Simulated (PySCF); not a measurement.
CH7F2NSi2, SMILES CN([SiH2]F)[SiH2]F. Atoms are numbered in the order given.

```xyz
13

Si     1.5519     0.0479    -0.3976
F      2.4012     1.1015     0.5098
N     -0.0071    -0.2644     0.2841
C     -0.1059    -1.1567     1.4545
Si    -1.4788     0.4625    -0.2716
F     -2.4296    -0.6640    -0.9639
H      1.3712     0.6534    -1.7392
H      2.3443    -1.2093    -0.4035
H     -0.1374    -0.5933     2.4030
H     -1.0093    -1.7852     1.3946
H      0.7580    -1.8397     1.4955
H     -2.2636     0.9901     0.8755
H     -1.1467     1.4922    -1.2855
```
Charge 0, spin multiplicity 1.

Coordinates come from a r2SCAN-D4/def2-SVP optimisation. The structure was generated by enumeration, and PubChem lists no compound with its InChIKey, so it may never have been made. Other conformers were not sampled.

Level of theory: B3LYP/def2-TZVP (PySCF).

ESP charges are fitted to the potential on shells at 1.4 to 2.0 van der Waals radii. Atomic charges (e):

```json
[
 {"atom": "Si1", "ESP fit": "0.50", "Mulliken": "[?]", "Löwdin": "0.14", "meta-Löwdin": "1.03", "IAO": "1.19"},
 {"atom": "F2", "ESP fit": "-0.27", "Mulliken": "-0.34", "Löwdin": "-0.03", "meta-Löwdin": "-0.52", "IAO": "-0.55"},
 {"atom": "N3", "ESP fit": "-0.20", "Mulliken": "-0.24", "Löwdin": "-0.10", "meta-Löwdin": "-0.66", "IAO": "-0.80"},
 {"atom": "C4", "ESP fit": "-0.48", "Mulliken": "[?]", "Löwdin": "-0.32", "meta-Löwdin": "-0.22", "IAO": "-0.29"},
 {"atom": "Si5", "ESP fit": "0.52", "Mulliken": "[?]", "Löwdin": "0.15", "meta-Löwdin": "1.04", "IAO": "1.20"},
 {"atom": "F6", "ESP fit": "-0.28", "Mulliken": "-0.34", "Löwdin": "-0.03", "meta-Löwdin": "-0.52", "IAO": "-0.55"},
 {"atom": "H7", "ESP fit": "-0.08", "Mulliken": "-0.06", "Löwdin": "-0.04", "meta-Löwdin": "-0.12", "IAO": "-0.15"},
 {"atom": "H8", "ESP fit": "-0.08", "Mulliken": "-0.07", "Löwdin": "-0.05", "meta-Löwdin": "-0.13", "IAO": "-0.16"},
 {"atom": "H9", "ESP fit": "0.17", "Mulliken": "[?]", "Löwdin": "0.12", "meta-Löwdin": "0.11", "IAO": "0.14"},
 {"atom": "H10", "ESP fit": "0.18", "Mulliken": "[?]", "Löwdin": "0.12", "meta-Löwdin": "0.12", "IAO": "0.14"},
 {"atom": "H11", "ESP fit": "0.17", "Mulliken": "[?]", "Löwdin": "0.12", "meta-Löwdin": "0.12", "IAO": "0.14"},
 {"atom": "H12", "ESP fit": "-0.08", "Mulliken": "-0.07", "Löwdin": "-0.05", "meta-Löwdin": "-0.13", "IAO": "-0.17"},
 {"atom": "H13", "ESP fit": "-0.08", "Mulliken": "-0.06", "Löwdin": "-0.04", "meta-Löwdin": "-0.12", "IAO": "-0.15"}
]
```

Q: Fill in the missing entries. (Estimate from the structure and the level; the computed values follow.)

A: 
- Si1, Mulliken: 0.54
- C4, Mulliken: -0.30
- Si5, Mulliken: 0.54
- H9, Mulliken: 0.13
- H10, Mulliken: 0.13
- H11, Mulliken: 0.12

Computed Mayer and Wiberg (Löwdin basis) orders of the bonds:
```
bond     Mayer  Wiberg
-------  -----  ------
Si1–F2    1.07    1.69
Si1–N3    1.13    1.34
N3–C4     0.93    1.30
N3–Si5    1.12    1.32
Si5–F6    1.07    1.69
Si1–H7    0.94    0.92
Si1–H8    0.93    0.93
C4–H9     0.97    0.93
C4–H10    0.96    0.91
C4–H11    0.96    0.91
Si5–H12   0.93    0.93
Si5–H13   0.94    0.92
```
